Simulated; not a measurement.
All-electron atom: Pt4+ in [Xe] 4f14 5d6 (the NIST ground configuration). Method: Dirac Kohn-Sham, PW91, spin-unpolarised, spherical densities, finite nucleus; open shells fill j = l - 1/2 first; Fermi nuclear charge, rms radius 5.427 fm; computed with a radial shooting solver on a logarithmic mesh with Libxc functionals.

Normalised radial functions P(r) = r R(r) (large component), r in bohr:

```
   r/bohr * 5p1/2 (the largest magnitude, 1.16, reaches the edge; | marks zero)
 0.001133                             *
 0.001298                             *
 0.001499                             *
 0.001731                             *
 0.001999                             *
  0.00229                             |*
 0.002645                             |*
 0.003055                             |*
   0.0035                             |*
 0.004042                             |*
 0.004668                             |*
 0.005348                             |*
 0.006176                             | *
 0.007132                             | *
 0.008237                             | *
 0.009437                             |  *
   0.0109                             |  *
  0.01259                             |   *
  0.01442                             |   *
  0.01665                             |    *
  0.01923                             |     *
  0.02204                             |     *
  0.02545                             |      *
  0.02939                             |      *
  0.03394                             |      *
  0.03889                             |      *
  0.04491                             |     *
  0.05186                             |   *
  0.05942                             | *
  0.06862                             *
  0.07925                          *  |
   0.0908                       *     |
   0.1049                     *       |
   0.1211                   *         |
   0.1399                   *         |
   0.1602                      *      |
   0.1851                          *  |
   0.2137                             | *
   0.2448                             |       *
   0.2828                             |            *
   0.3266                             |              *
   0.3741                             |            *
   0.4321                             |       *
    0.499                             *
   0.5763                   *         |
   0.6603           *                 |
   0.7625     *                       |
   0.8806  *                          |
    1.009   *                         |
    1.165      *                      |
    1.346           *                 |
    1.542                *            |
     1.78                     *       |
    2.056                        *    |
    2.375                           * |
    2.721                            *|
    3.142                             *
    3.629                             *
    4.157                             *
    4.801                             *
```

5p1/2: eigenvalue -116.95 eV, 3 radial nodes at r = 0.0681, 0.202, 0.497 bohr, <r> = 1.02 bohr, 90 % of the charge inside 1.48 bohr.

Timing: the run behind this took 0.15 s of wall time on one thread (processor not recorded).
